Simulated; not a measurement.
Input (RI-MP2/def2-TZVPPD):
A basis named .json is the Basis Set Exchange file of that set.

Input:
```yaml
crystal:
  periodic: [false, false, false]
  atoms:
    - {symbol: La, position_ang: [-0.00000000, -0.00000000, -0.30040732]}
    - {symbol: O, position_ang: [0.00000000, 0.00000000, 1.79613425]}
    - {symbol: H, position_ang: [0.00000000, 0.00000000, 2.75414332]}
basis:
  gaussian:
    orbitals: def2-TZVPPD.json
    fitting: {mean_field: def2-universal-jkfit, correlation: def2-TZVPPD-RIFIT.json}
total_charge: -1
magnetization: {spin_polarized: true, initial_magnetization: 1}
correlation: {method: mp2, electrons: outside_noble_gas}
```

End of the output:

```
mean field evaluation 16: about -2901.3677 eV, gradient 1.7e-3 eV
mean field evaluation 32: about -2901.9033 eV, gradient 1.6e-1 eV
mean field evaluation 64: about -2901.9069 eV, gradient 1.7e-4 eV
mean field evaluation 96: about -2901.6667 eV, gradient 2.0e0 eV
mean field evaluation 128: about -2901.9342 eV, gradient 2.8e-1 eV
mean field evaluation 160: about -2902.0917 eV, gradient 4.6e-1 eV
mean field evaluation 192: about -2902.0458 eV, gradient 1.1e-5 eV
mean field evaluation 224: about -2900.7219 eV, gradient 1.5e0 eV
mean field evaluation 256: about -2901.2446 eV, gradient 1.0e0 eV
mean field evaluation 288: about -2902.1029 eV, gradient 2.6e-1 eV
mean field -2902.11095910 eV, -106.6506106256 hartree, gradient 3.0e-6 eV, S^2 1.506316; 26 other end points of the search recorded, 0 dependent functions left out
5 core orbitals not correlated, not the lowest: weight in the atoms' cores, before any rotation towards them, 0.830 or more for the frozen orbitals, at most 0.146 for the correlated occupied ones
reference -2902.11095910 eV, -106.6506106256 hartree; 6, 5 occupied and 105, 106 virtual orbitals, 324 factors
second order -7.87914650 eV of doubles, -0.00000000 eV of singles
Total energy: -2909.99010560 eV, -106.9401639188 hartree
```

This state (charge -1, doublet) is run at the relaxed geometry of the species with charge 0 and multiplicity 1.

The determinant is spin-contaminated: <S^2> is 1.51 against 0.75 for a pure state.
